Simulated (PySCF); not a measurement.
Choosing a molecule for a target property.

All species are isolated and taken at one optimised geometry, non-relativistic unless stated. Electronic properties by PySCF.

Dipoles, sizes and rotational constants follow the conformer. The torsions of the flexible species, by atom-mapped SMILES:
- `[CH3:1][CH:2]([CH3:3])[O:4][Si@H:5]([F:6])[CH2:7]/[CH:8]=[CH:9]/[F:10]`: C1–C2–O4–Si5 111°, C2–O4–Si5–F6 -58°, O4–Si5–C7–C8 -67°, Si5–C7–C8–C9 -115°
- `[CH:1]#[C:2][C@@:3]([CH3:4])([SiH2:5][CH3:6])[C:7](=[CH2:8])[CH3:9]`: C2–C3–Si5–C6 63°, C2–C3–C7–C8 -22°
- `[NH2:1][SiH2:2][O:3][c:4]1[cH:5][cH:6][cH:7][cH:8][cH:9]1`: N1–Si2–O3–C4 -58°, Si2–O3–C4–C5 4°, H–N1–Si2–O3 -40°, H–N1–Si2–O3 -177°
- `[CH3:1][CH2:2][C:3]([F:4])([F:5])[CH2:6][O:7][CH2:8][F:9]`: C1–C2–C3–F4 -60°, C2–C3–C6–O7 -46°, C3–C6–O7–C8 -85°, C6–O7–C8–F9 -70°
- `[CH3:1][P@@H+:2]([CH2:3][SiH3:4])[CH:5]1[CH2:6][CH2:7]1`: C1–P2–C3–Si4 -60°, C1–P2–C5–C6 82°

(1) Wanted: dipole moment between 1 D and 1.9 D (PBE0/pcSseg-1) and HOMO–LUMO gap above 7 eV (PBE0/pcSseg-1), at GFN2-xTB geometries. Which candidate meets both?
A. `CCC(F)(F)COCF`
B. `C=C(C)[C@]([SiH2]C)(C#C)C`
C. `CC(C)O[Si@H](F)C/C=C/F`
D. `N[SiH2]Oc1ccccc1`

(2) Wanted: smallest rotational constant above 1 GHz (GFN2-xTB) and HOMO energy above -8 eV (PBE0/pcSseg-1), at GFN2-xTB geometries. Which candidate meets both?
A. `N[SiH2]Oc1ccccc1`
B. `C#C[C@@](C)([SiH2]C)C(=C)C`
C. `C[P@@H+](C[SiH3])C1CC1`
D. `CC(C)O[Si@H](F)C/C=C/F`
E. `CCC(F)(F)COCF`

Answers

(1) C. Computed values:
```csv
species,dipole moment,HOMO–LUMO gap
C=C(C)[C@]([SiH2]C)(C#C)C,0.63 D,7.13 eV
CC(C)O[Si@H](F)C/C=C/F,1.53 D,7.41 eV
N[SiH2]Oc1ccccc1,1.78 D,6.48 eV
CCC(F)(F)COCF,2.04 D,9.90 eV
```

(2) B. Computed values:
| species | smallest rotational constant | HOMO energy |
| --- | --- | --- |
| CC(C)O[Si@H](F)C/C=C/F | 0.419 GHz | -7.09 eV |
| N[SiH2]Oc1ccccc1 | 0.694 GHz | -6.60 eV |
| C[P@@H+](C[SiH3])C1CC1 | 0.759 GHz | -12.99 eV |
| CCC(F)(F)COCF | 0.833 GHz | -8.51 eV |
| C#C[C@@](C)([SiH2]C)C(=C)C | 1.080 GHz | -6.84 eV |

Time and hardware: 5 timed runs behind this (PBE0/pcSseg-1 NMR shielding; inputs of 18 to 23 atoms) took 35 s to 2 min of wall time each (median 87 s), on one thread of Arm Neoverse N1 or Arm Neoverse V2 (where recorded). Some hosts were shared, so the times are rough.
